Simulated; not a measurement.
C3H9OSi, charge +1, singlet, at a GFN2-xTB geometry (a state made from the parent by changing its charge); B97M-V/3-21G.

The input:
Input:
```yaml
crystal:
  periodic: [false, false, false]
  atoms:
    - {symbol: C, position_ang: [2.19090176, -0.87142099, 0.22398018]}
    - {symbol: O, position_ang: [1.08955479, 0.01458566, 0.21356373]}
    - {symbol: Si, position_ang: [-0.45273702, 0.16136378, -0.04972448]}
    - {symbol: C, position_ang: [-0.92834794, 1.93863892, 0.29234479]}
    - {symbol: C, position_ang: [-1.51413006, -1.28016632, -0.61479733]}
    - {symbol: H, position_ang: [2.20341066, -1.48596167, -0.67462738]}
    - {symbol: H, position_ang: [2.13813902, -1.50946644, 1.10565763]}
    - {symbol: H, position_ang: [3.09467653, -0.26486022, 0.26786336]}
    - {symbol: H, position_ang: [-1.37996895, 2.40672912, -0.58092587]}
    - {symbol: H, position_ang: [-1.65873895, 2.00819984, 1.09705599]}
    - {symbol: H, position_ang: [-0.05426394, 2.52734936, 0.57817808]}
    - {symbol: H, position_ang: [-1.41579209, -2.13699941, 0.05622657]}
    - {symbol: H, position_ang: [-1.22447893, -1.62162649, -1.61135523]}
    - {symbol: H, position_ang: [-2.57164617, -1.02145209, -0.65960617]}
basis:
  gaussian:
    orbitals: 3-21G.json
hamiltonian:
  xc: {name: B97M-V}
total_charge: 1
```
The basis file holds 3-21G in the JSON format of the Basis Set Exchange.

It wrote (shortened):

```
Functional definition: B97M-V
914 factors; their error is unknown
mean field evaluation 1: about -13089.3511 eV, gradient 8.2e1 eV
mean field evaluation 2: about -13057.8283 eV, gradient 1.4e2 eV
mean field evaluation 4: about -13103.2765 eV, gradient 5.5e0 eV
mean field evaluation 8: about -13103.3813 eV, gradient 1.4e-1 eV
mean field evaluation 16: about -13103.2587 eV, gradient 1.0e-4 eV
a density is far from that of the atoms, so the factors are made again for it
862 factors; integrals over basis functions are off by at most 6.1e-5 eV
mean field -13103.25672451 eV, -481.5358029193 hartree, gradient 1.9e-5 eV, S^2 0.000000; 0 other end points of the search recorded, 0 dependent functions left out
reference -13103.25676567 eV, -481.5358044319 hartree; 24, 24 occupied and 43, 43 virtual orbitals, 862 factors
Total energy: -13103.25676567 eV, -481.5358044319 hartree
```
